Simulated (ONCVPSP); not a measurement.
# revPBE ONCV dataset for Tc, scalar-relativistic all-electron reference.

ONCVPSP 4.0.1 was run on this input:

```
# ATOM AND REFERENCE CONFIGURATION
# atsym  z   nc   nv     iexc    psfile
  Tc 43.00    6    4  -102130      upf
#
#   n    l    f
    1    0    2.00
    2    0    2.00
    2    1    6.00
    3    0    2.00
    3    1    6.00
    3    2   10.00
    4    0    2.00
    4    1    6.00
    4    2    5.00
    5    0    1.50
#
# PSEUDOPOTENTIAL AND OPTIMIZATION
# lmax
    2
#
#   l,   rc,      ep,       ncon, nbas, qcut
    0    1.50    0.00    4    7    7.00
    1    1.15    0.00    3    7    8.00
    2    1.95    0.00    4    9    7.30
#
# LOCAL POTENTIAL
# lloc, lpopt,  rc(5),   dvloc0
    4    2    0.95    6.00
#
# VANDERBILT-KLEINMAN-BYLANDER PROJECTORs
# l, nproj, debl
    0    2    1.20
    1    2    3.00
    2    2    2.60
#
# MODEL CORE CHARGE
# icmod, fcfact, rcfact
    1    0.35    0.00
#
# LOG DERIVATIVE ANALYSIS
# epsh1, epsh2, depsh
   -4.00    5.00    0.02
#
# OUTPUT GRID
# rlmax, drl
    6.00    0.01
#
# TEST CONFIGURATIONS
# ncnf
    4
# nvcnf
#   n    l    f
    4
    4    0    2.00
    4    1    6.00
    4    2    5.00
    5    0    2.00
#
    4
    4    0    2.00
    4    1    6.00
    4    2    5.00
    5    0    1.00
#
    4
    4    0    2.00
    4    1    6.00
    4    2    5.00
    5    0    0.00
#
    4
    4    0    2.00
    4    1    6.00
    4    2    4.00
    5    0    0.00
#
```

Command:

```bash
oncvpsp.x < Tc.dat > Tc.out
```

The program printed (shortened: citation, most of the input echo, consistency checks and plot data are left out):

```
ONCVPSP  (Optimized Norm-Conservinng Vanderbilt PSeudopotential)
scalar-relativistic version 4.0.1

#   n    l    f        energy (Ha)
    1    0    2.00    -7.6708057E+02
    2    0    2.00    -1.0955374E+02
    2    1    6.00    -9.8050818E+01
    3    0    2.00    -1.9194137E+01
    3    1    6.00    -1.5418349E+01
    3    2   10.00    -9.3128182E+00
    4    0    2.00    -2.8284177E+00
    4    1    6.00    -1.7986356E+00
    4    2    5.00    -3.7470032E-01
    5    0    1.50    -2.9519779E-01

Reference configufation results
  iterations    21
  all-electron total energy (Ha)   -4.28567637D+03

Begin loop to  construct optimized pseudo wave functions
and semi-local pseudopoentials for all angular momenta

Calculating optimized projector #   1

 for l=   0

    Fraction of norm inside rc  0.888045
    Optimizing pswf for qcut=   7.00 a_B^-1,  ecut=  24.51 Ha
    Residual kinetic energy error=  1.40D-04 Ha

    Energy error per electron        Cutoff
         Ha          eV             Ha
         0.01000     0.27211       16.56
         0.00100     0.02721       21.05
         0.00010     0.00272       27.79
         0.00001     0.00027       56.13

Calculating optimized projector #   2

 for l=   0

    Fraction of norm inside rc  0.046101
    Optimizing pswf for qcut=   7.00 a_B^-1,  ecut=  24.51 Ha
    Residual kinetic energy error=  7.24D-05 Ha

    Energy error per electron        Cutoff
         Ha          eV             Ha
         0.01000     0.27211       13.16
         0.00100     0.02721       19.30
         0.00010     0.00272       23.88
         0.00001     0.00027       42.58

   Wellstate for l =  1  n =  6
     eigenvalue =   1.2014
     asymptotic potential =   1.7014
     half-point radius =  3.8519

Calculating optimized projector #   1

 for l=   1

    Fraction of norm inside rc  0.521665
    Optimizing pswf for qcut=   8.00 a_B^-1,  ecut=  32.00 Ha
    Residual kinetic energy error=  5.33D-04 Ha

    Energy error per electron        Cutoff
         Ha          eV             Ha
         0.01000     0.27211       21.22
         0.00100     0.02721       29.81
         0.00010     0.00272      104.97
         0.00001     0.00027      176.30

Calculating optimized projector #   2

 for l=   1

    Fraction of norm inside rc  0.046567
    Optimizing pswf for qcut=   8.00 a_B^-1,  ecut=  32.00 Ha
    Residual kinetic energy error=  1.86D-04 Ha

    Energy error per electron        Cutoff
         Ha          eV             Ha
         0.01000     0.27211        9.88
         0.00100     0.02721       26.24
         0.00010     0.00272       35.12
         0.00001     0.00027      115.15

   Wellstate for l =  2  n =  6
     eigenvalue =   2.2253
     asymptotic potential =   2.7253
     half-point radius =  3.5492

Calculating optimized projector #   1

 for l=   2

    Fraction of norm inside rc  0.699858
    Optimizing pswf for qcut=   7.30 a_B^-1,  ecut=  26.67 Ha
    Residual kinetic energy error=  2.69D-06 Ha

    Energy error per electron        Cutoff
         Ha          eV             Ha
         0.01000     0.27211       15.10
         0.00100     0.02721       19.20
         0.00010     0.00272       22.33
         0.00001     0.00027       25.33

Calculating optimized projector #   2

 for l=   2

    Fraction of norm inside rc  0.143863
    Optimizing pswf for qcut=   7.30 a_B^-1,  ecut=  26.67 Ha
    Residual kinetic energy error=  1.97D-05 Ha

    Energy error per electron        Cutoff
         Ha          eV             Ha
         0.01000     0.27211       16.59
         0.00100     0.02721       20.99
         0.00010     0.00272       24.40
         0.00001     0.00027       31.24

Construct Vanderbilt / Kleinmman-Bylander projectors

B matrix Hermiticity error, ll=   0
   1   2    2.6690E-04

  Orthonormal projector coefficients  8.1132E+00  1.9482E+00

B matrix Hermiticity error, ll=   1
   1   2   -3.3162E-04

  Orthonormal projector coefficients  4.5150E+00  1.3067E+00

B matrix Hermiticity error, ll=   2
   1   2   -2.1467E-04

  Orthonormal projector coefficients  1.3687E+00 -7.1149E-01

Model core correction analysis
  based on d2Exc/dn_idn_j

d2excae - all-electron derivatives

   -3.534220D-02   -3.123434D-02   -1.737036D-02   -1.638773D-03
   -3.129195D-02   -2.919727D-02   -1.818244D-02   -1.295451D-03
   -1.779919D-02   -1.875695D-02   -1.524744D-02   -9.093247D-04
   -2.180455D-03   -2.204479D-03   -2.277771D-03   -4.787499D-04

d2excps - pseudofunction derivatives with no core correction

   -4.123958D-02   -3.383238D-02   -1.807907D-02   -2.401344D-03
   -3.389077D-02   -3.128408D-02   -1.905880D-02   -1.634951D-03
   -1.850806D-02   -1.963338D-02   -1.575492D-02   -9.882073D-04
   -2.943239D-03   -2.544204D-03   -2.357041D-03   -5.568175D-04

rms 2nd derivative error    1.884951E-03

Polynomial model core charge

d2excps - pseudofunction derivatives with core correction

   -3.223603D-02   -3.000287D-02   -1.727707D-02   -1.405320D-03
   -3.006029D-02   -2.937410D-02   -1.871858D-02   -1.186466D-03
   -1.770569D-02   -1.929298D-02   -1.579796D-02   -8.690211D-04
   -1.946867D-03   -2.095423D-03   -2.237448D-03   -4.526642D-04

rms 2nd derivative error    9.268584E-04

Pseudoatom total energy  -80.523577

Diagnostic tests using Vanderbilt-Kleinman-Bylander pseudopotentials
  1 or more projectors used as specified by nproj input data

   l    rcore       rmatch      e in        delta e   norm test  slope test

   0   1.5077440   1.5535224  -2.8284177  -0.0000019   1.0001591   1.0001615
   0   1.5077440   1.5535224  -0.2951978   0.0000061   1.0000567   1.0000487

   1   1.1519098   1.1868843  -1.7986356   0.0000680   1.0001443   1.0003352
   1   1.1519098   1.1868843   1.2013644   0.0001437   1.0004676   1.0004676

   2   1.9500277   2.0092347  -0.3747003  -0.0000032   1.0000669   1.0000696
   2   1.9500277   2.0092347   2.2252997   0.0000448   1.0001365   1.0001365

 Testing for bound ghosts
   n   l    E NL Schr. Eq   E Basis Diag.   E Cutoff

   1   0       -2.828420       -2.828355     83.41
   2   0       -0.295192       -0.195128     83.41

   2   1       -1.798568       -1.796659    166.96

   3   2       -0.374704       -0.373656    116.58

 Testing for highly-localized positive-energy ghosts
       l    <radius>/rc     E Basis Diag.   E Cutoff

Test configuration 0

   n   l     f        eae           eps        diff
   1   0  2.0000 -767.08057410
   2   0  2.0000 -109.55374034
   2   1  6.0000  -98.05081817
   3   0  2.0000  -19.19413749
   3   1  6.0000  -15.41834940
   3   2 10.0000   -9.31281822
   4   0  2.0000   -2.82841770   -2.82841963   -1.94D-06
   4   1  6.0000   -1.79863558   -1.79856759    6.80D-05
   4   2  5.0000   -0.37470032   -0.37470356   -3.24D-06
   5   0  1.5000   -0.29519779   -0.29519169    6.09D-06

    Total energies and differences
      AE_ref= -4.28567637D+03  AE_tst= -4.28567637D+03  dif=  0.00D+00
      PS_ref= -8.05235768D+01  PS_tst= -8.05235768D+01  dif=  4.26D-14
      PSP excitation error= -4.26D-14

Test configuration 1

   n   l     f        eae           eps        diff
   1   0  2.0000 -766.94729414
   2   0  2.0000 -109.42188266
   2   1  6.0000  -97.91887357
   3   0  2.0000  -19.06195864
   3   1  6.0000  -15.28617774
   3   2 10.0000   -9.18075182
   4   0  2.0000   -2.69542802   -2.69518043    2.48D-04
   4   1  6.0000   -1.66527000   -1.66510486    1.65D-04
   4   2  5.0000   -0.24346761   -0.24347314   -5.53D-06
   5   0  2.0000   -0.18285457   -0.18284335    1.12D-05

    Total energies and differences
      AE_ref= -4.28567637D+03  AE_tst= -4.28579555D+03  dif= -1.19D-01
      PS_ref= -8.05235768D+01  PS_tst= -8.06427730D+01  dif= -1.19D-01
      PSP excitation error=  1.74D-05

Test configuration 2

   n   l     f        eae           eps        diff
   1   0  2.0000 -767.22557778
   2   0  2.0000 -109.69697557
   2   1  6.0000  -98.19416208
   3   0  2.0000  -19.33767762
   3   1  6.0000  -15.56187939
   3   2 10.0000   -9.45622567
   4   0  2.0000   -2.97257032   -2.97290389   -3.34D-04
   4   1  6.0000   -1.94307224   -1.94313717   -6.49D-05
   4   2  5.0000   -0.51591676   -0.51592406   -7.29D-06
   5   0  1.0000   -0.41425444   -0.41426710   -1.27D-05

    Total energies and differences
      AE_ref= -4.28567637D+03  AE_tst= -4.28549929D+03  dif=  1.77D-01
      PS_ref= -8.05235768D+01  PS_tst= -8.03464656D+01  dif=  1.77D-01
      PSP excitation error= -3.17D-05

Test configuration 3

   n   l     f        eae           eps        diff
   1   0  2.0000 -767.54725952
   2   0  2.0000 -110.01423016
   2   1  6.0000  -98.51168859
   3   0  2.0000  -19.65539215
   3   1  6.0000  -15.87956416
   3   2 10.0000   -9.77363121
   4   0  2.0000   -3.29041705   -3.29166636   -1.25D-03
   4   1  6.0000   -2.26088352   -2.26133404   -4.51D-04
   4   2  5.0000   -0.82392713   -0.82397821   -5.11D-05

    Total energies and differences
      AE_ref= -4.28567637D+03  AE_tst= -4.28495898D+03  dif=  7.17D-01
      PS_ref= -8.05235768D+01  PS_tst= -7.98060207D+01  dif=  7.18D-01
      PSP excitation error= -1.68D-04

Test configuration 4

   n   l     f        eae           eps        diff
   1   0  2.0000 -768.08686569
   2   0  2.0000 -110.56043680
   2   1  6.0000  -99.05751887
   3   0  2.0000  -20.19571943
   3   1  6.0000  -16.41987069
   3   2 10.0000  -10.31481365
   4   0  2.0000   -3.80773124   -3.80809671   -3.65D-04
   4   1  6.0000   -2.76828503   -2.76812102    1.64D-04
   4   2  4.0000   -1.28927758   -1.28889279    3.85D-04

    Total energies and differences
      AE_ref= -4.28567637D+03  AE_tst= -4.28390686D+03  dif=  1.77D+00
      PS_ref= -8.05235768D+01  PS_tst= -7.87539611D+01  dif=  1.77D+00
      PSP excitation error= -1.06D-04
```

The run took about 3.5 s on one core of a shared server CPU.
